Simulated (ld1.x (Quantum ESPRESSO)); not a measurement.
**V TM semilocal: all-electron and pseudo phase curves**

ld1.x (Quantum ESPRESSO) 7.5 input, shortened:

```
&input
   title='V', zed=23., rel=1, dft='PBE', iswitch=3,
   config='[Ar] 3d3 4s2 4p0'
 /
 &inputp
   pseudotype=1, tm=.true., lloc=1,
   nlcc=.true., new_core_ps=.true.
 /
3
3S  1  0   2.00   0.00  1.00  1.00  0.0
3D  3  2   3.00   0.00  1.70  1.70  0.0
3P  2  1   6.00   0.00  1.35  1.35  0.0
 &test
   configts(1)='3s2 3p6 3d3 4s2 4p0'
 /
```

Occupied shells without a wave of their own: 4s. They enter only through the test configuration that unscreens the potential, and ld1.x also counts them in the model core charge.

The phase is arctan(r·u′/u) with u = r·R(r), unwrapped; energies in Ry, scanned from -7 to 5 Ry. A pole is an energy at which the radial function vanishes at the test radius. The pseudo phase is shifted by a multiple of π to meet the all-electron one at the reference energy, and phase errors are pseudo minus all-electron; the curves can meet again beyond the range given. Levels narrower than the energy grid can be missing from the lists of poles.

```csv
channel,radius (bohr),reference energy (Ry),"poles, all-electron","poles, pseudo",unbroken range about the reference energy with phases within 0.05 rad,phase error 1 Ry above the reference energy (rad)
s,1.86,-5.16,-4.84,-4.84,below 1.0,-0.000
p,1.86,-3.24,-2.76,-2.76,below 2.1,-0.001
d,1.86,-0.38,0.51,0.56,below 2.1,+0.014
```

ld1.x takes every shell without a wave as core, so the model core holds the 4s electrons as well and exchange and correlation see them twice. This cancels in the reference configuration, but the file is broken for other ones, and its errors say nothing about a proper core correction.

Phases in the s channel:

```
E (Ry)  all-electron  pseudo
 -7.00         1.285   1.285
 -6.74         1.264   1.264
 -6.48         1.236   1.235
 -6.22         1.191   1.190
 -5.96         1.109   1.108
 -5.70         0.904   0.903
 -5.44        -0.026  -0.029
 -5.18        -1.266  -1.266
 -4.92        -1.534  -1.534
 -4.66        -1.633  -1.633
 -4.40        -1.685  -1.685
 -4.14        -1.720  -1.720
 -3.88        -1.746  -1.746
 -3.62        -1.767  -1.768
 -3.36        -1.786  -1.787
 -3.10        -1.804  -1.805
 -2.84        -1.821  -1.823
 -2.58        -1.839  -1.840
 -2.32        -1.857  -1.859
 -2.06        -1.877  -1.878
 -1.80        -1.897  -1.899
 -1.54        -1.921  -1.923
 -1.28        -1.946  -1.950
 -1.02        -1.976  -1.980
 -0.76        -2.010  -2.016
 -0.50        -2.051  -2.058
 -0.24        -2.099  -2.109
  0.02        -2.159  -2.172
  0.28        -2.234  -2.252
  0.54        -2.330  -2.356
  0.80        -2.454  -2.491
  1.06        -2.618  -2.670
  1.32        -2.828  -2.899
  1.58        -3.082  -3.171
  1.84        -3.358  -3.453
  2.10        -3.617  -3.705
  2.36        -3.834  -3.909
  2.62        -4.002  -4.064
  2.88        -4.131  -4.182
  3.14        -4.230  -4.273
  3.40        -4.307  -4.343
  3.66        -4.368  -4.400
  3.92        -4.418  -4.446
  4.18        -4.459  -4.484
  4.44        -4.493  -4.516
  4.70        -4.522  -4.544
  4.96        -4.548  -4.568
```

Time and hardware: the run behind this took 3.1 s (wall time) on one thread (processor not recorded).
